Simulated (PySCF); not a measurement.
Electron correlation in Am⁸³⁺ (americium, charge +83)

[Ne] 3s2, closed-shell 1S. Calculation: PySCF 2.14, in an uncontracted even-tempered set (16 s from 32 bohr⁻², ratio 2.5; 13 p from 41 bohr⁻², ratio 2.5; 4 d from 150 bohr⁻², ratio 2.7; 4 f from 220 bohr⁻², ratio 2.7); scalar relativity by spin-free X2C-1e. Frozen: 1s2; 10 electrons correlated; the 18 highest virtual orbitals of each spin left out.

```
  level  correlation energy (mhartree)
   CCSD                        -507.94
    (T)                          -0.14
CCSD(T)                        -508.08
```

Diagnostics: T1 = 4.7e-05, D1 = 0.0001, largest double amplitude 0.017.

Is a single reference adequate?

Yes, within this model without spin-orbit coupling: T1 lies below 0.03 and no double amplitude reaches 0.07.

At this charge the one-electron X2C treatment keeps the bare 1/r₁₂, with no two-electron picture change or Breit term. The effect here is smaller than on the frozen 1s shell; and a scalar Hamiltonian misses the large spin-orbit splitting of the p shells.
